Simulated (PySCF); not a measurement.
C₈H₁₄Pt, triplet, at the geometry of the source list (the multiplicity is a formal guess) (core potentials on Pt). Base run: DF-CAMB3LYP/def2-SV(P) (PySCF).

Input for PySCF:
```python
from pyscf import gto, scf, dft

mol = gto.Mole()
mol.atom = '''
    Pt    0.161800    0.051000    0.015500
    C    -1.391600   -1.628600    0.386500
    C    -1.373000   -1.340800   -1.005800
    C    -1.841300   -0.018700   -1.179200
    C    -2.101000    0.530400    0.098200
    C    -1.843400   -0.478700    1.064400
    H    -1.230100   -2.599800    0.829400
    H    -1.215200   -2.063300   -1.793100
    H    -2.059300    0.456900   -2.123600
    H    -2.594600    1.472100    0.286900
    H    -2.077000   -0.419600    2.117100
    C     0.967500    1.215300    1.515800
    H     0.856000    0.663000    2.454000
    H     0.376100    2.134800    1.571800
    H     2.015900    1.487200    1.398200
    C     1.146400    1.264600   -1.328000
    H     0.610600    2.219400   -1.364100
    H     1.078100    0.779400   -2.307500
    H     2.195600    1.466600   -1.114700
    C     1.862100   -1.114700    0.107100
    H     1.875500   -1.746800   -0.784900
    H     1.773100   -1.751300    0.992000
    H     2.807700   -0.578500    0.164000
'''
mol.basis = 'def2-sv(p)'
mol.ecp = {'Pt': 'def2-sv(p)'}
mol.charge = 0
mol.spin = 2
mol.verbose = 3
mol.build()

mf = dft.UKS(mol)
mf.xc = 'camb3lyp'
mf = mf.density_fit(auxbasis='def2-universal-jkfit')
mf.kernel()
mf.analyze()
```

Each row names what was changed in the base input (with any setting that the change needs).

```
change                       ΔE vs base (µEh)  grid points  electrons on the grid                outcome
---------------------------  ----------------  -----------  ---------------------  ---------------------
base                                      0.0       274568               80.00008              converged
grids.radi_method = delley                0.2       291712               80.00008              converged
grids.atom_grid = (75, 302)                 -            -                      -  cut at the time limit
grids.level = 4                             -            -                      -  cut at the time limit
```

Open shells are given as the SCF converged; they aren't shown to be the lowest states, and a large step between rows can be another state.
